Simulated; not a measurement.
Results of a calculation; reference values are marked as such.
Ts, configuration [Rn] 5f14 6d10 7s2 7p5 (a chosen configuration; the ground configuration is not known).

Code: a radial shooting solver on a logarithmic mesh with Libxc functionals. Model: Dirac Kohn-Sham, PBE, spin-unpolarised, spherical densities, point nucleus; open shells are shared between the two j in proportion to 2j + 1.

Energy parts (hartree):
part                        energy
total                  -53840.0035
kinetic                 85084.7929
electron-nucleus      -156890.7722
Hartree                 18743.7427
exchange-correlation     -777.7669

Orbitals (lengths in bohr, moments of r in powers of bohr; r(90%) holds 90 % of the orbital's charge):
1s1/2: occ. 2; eigenvalue (hartree) -8053.051; r(90%) 0.0171; <r^2> 0.0001162
2s1/2: occ. 2; eigenvalue (hartree) -1676.420; r(90%) 0.0593; <r^2> 0.001642
2p1/2: occ. 2; eigenvalue (hartree) -1623.227; r(90%) 0.0497; <r^2> 0.001042
2p3/2: occ. 4; eigenvalue (hartree) -1102.008; r(90%) 0.0692; <r^2> 0.002199
3s1/2: occ. 2; eigenvalue (hartree) -453.6443; r(90%) 0.146; <r^2> 0.01106
3p1/2: occ. 2; eigenvalue (hartree) -430.7760; r(90%) 0.139; <r^2> 0.009656
3p3/2: occ. 4; eigenvalue (hartree) -303.5201; r(90%) 0.174; <r^2> 0.01570
3d3/2: occ. 4; eigenvalue (hartree) -273.3633; r(90%) 0.154; <r^2> 0.01142
3d5/2: occ. 6; eigenvalue (hartree) -253.2588; r(90%) 0.162; <r^2> 0.01291
4s1/2: occ. 2; eigenvalue (hartree) -132.8491; r(90%) 0.301; <r^2> 0.04990
4p1/2: occ. 2; eigenvalue (hartree) -122.1470; r(90%) 0.299; <r^2> 0.04844
4p3/2: occ. 4; eigenvalue (hartree) -85.33221; r(90%) 0.364; <r^2> 0.07240
4d3/2: occ. 4; eigenvalue (hartree) -70.50647; r(90%) 0.359; <r^2> 0.06815
4d5/2: occ. 6; eigenvalue (hartree) -64.96328; r(90%) 0.375; <r^2> 0.07469
4f5/2: occ. 6; eigenvalue (hartree) -45.58058; r(90%) 0.355; <r^2> 0.06295
4f7/2: occ. 8; eigenvalue (hartree) -43.92620; r(90%) 0.362; <r^2> 0.06578
5s1/2: occ. 2; eigenvalue (hartree) -36.36288; r(90%) 0.580; <r^2> 0.1902
5p1/2: occ. 2; eigenvalue (hartree) -31.60407; r(90%) 0.593; <r^2> 0.1970
5p3/2: occ. 4; eigenvalue (hartree) -20.71852; r(90%) 0.717; <r^2> 0.2889
5d3/2: occ. 4; eigenvalue (hartree) -14.33006; r(90%) 0.763; <r^2> 0.3193
5d5/2: occ. 6; eigenvalue (hartree) -12.86614; r(90%) 0.798; <r^2> 0.3496
6s1/2: occ. 2; eigenvalue (hartree) -7.60034; r(90%) 1.15; <r^2> 0.7456
6p1/2: occ. 2; eigenvalue (hartree) -5.80485; r(90%) 1.22; <r^2> 0.8368
5f5/2: occ. 6; eigenvalue (hartree) -5.21826; r(90%) 0.924; <r^2> 0.4443
5f7/2: occ. 8; eigenvalue (hartree) -4.88291; r(90%) 0.946; <r^2> 0.4651
6p3/2: occ. 4; eigenvalue (hartree) -3.25977; r(90%) 1.53; <r^2> 1.307
6d3/2: occ. 4; eigenvalue (hartree) -1.24534; r(90%) 1.91; <r^2> 1.947
6d5/2: occ. 6; eigenvalue (hartree) -1.01677; r(90%) 2.04; <r^2> 2.219
7s1/2: occ. 2; eigenvalue (hartree) -0.90328; r(90%) 2.67; <r^2> 3.897
7p1/2: occ. 1.66667; eigenvalue (hartree) -0.46220; r(90%) 3.22; <r^2> 5.494
7p3/2: occ. 3.33333; eigenvalue (hartree) -0.17469; r(90%) 4.74; <r^2> 11.47

The highest occupied level is 7p3/2 at -4.753 eV. Summed over all electrons, <r^2> = 98.71 bohr^2, which gives a Langevin (diamagnetic) susceptibility term of -78.2 x 10^-6 cm^3/mol.

The calculation behind this took 0.34 s of wall time on one thread (processor not recorded).
